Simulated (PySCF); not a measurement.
Molecule: SMILES C=CC1=CC=C[Si@@H]1O, C₆H₈OSi.

Geometry (Å), atoms numbered from 1 in this order:
```xyz
16

C     2.650    0.073   -0.231
C     1.701   -0.784    0.140
C     0.306   -0.446    0.225
C    -0.642   -1.312    0.647
C    -2.005   -0.819    0.678
C    -2.192    0.447    0.279
Si   -0.525    1.225   -0.156
O    -0.347    1.817   -1.664
H     3.687   -0.211   -0.285
H     2.410    1.091   -0.490
H     1.967   -1.805    0.396
H    -0.433   -2.330    0.946
H    -2.801   -1.476    1.004
H    -3.166    0.906    0.272
H    -0.110    2.355    0.660
H    -0.507    1.276   -2.433
```

Frames of a GFN2-xTB Langevin trajectory at 300 K; GIAO PBE0/pcSseg-1 shieldings in PySCF, gas phase, non-relativistic; equivalent atoms averaged within each frame.

Chemical shifts δ = σref − σ; ¹³C (σref 186.93) and ²⁹Si (σref 349.16) and ¹H (σref 31.72) vs TMS; ¹⁷O (σref 336.08) against H2O, all at this level. The references are static minima.

Question: How do the shifts (ppm) fluctuate along the trajectory?

Answer: 
```tsv
time (fs)	C5	C3	C4	C2	C1	C6	Si7	O8	H13	H11
250	160.6	151.9	149.8	145.1	132.5	128.8	-3.3	28.4	7.50	7.10
425	152.1	150.0	154.7	148.4	125.1	133.7	-14.7	22.7	7.50	6.70
625	153.7	144.0	150.8	148.1	120.6	135.4	-8.2	23.7	7.04	6.80
800	157.0	155.8	164.0	146.4	121.8	131.0	-6.2	17.0	7.26	6.93
1000	158.9	161.8	164.9	148.6	121.4	139.8	-26.1	23.9	7.43	7.79
mean of frames	156.4	152.7	156.8	147.3	124.3	133.7	-11.7	23.1	7.35	7.06
standard deviation	3.5	6.6	7.2	1.5	4.9	4.2	9.1	4.1	0.20	0.43
```

5 frames give an uncertainty of the mean of about the standard deviation over 2.2 at best, since frames this close in time may not be independent; classical motion lacks zero-point vibration, and the reference would need the same averaging.

Timing: 5 timed runs behind this (PBE0/pcSseg-1 NMR shielding; inputs of 16 atoms) took 36 to 44 s of wall time each (median 40 s), on one thread (processor not recorded).
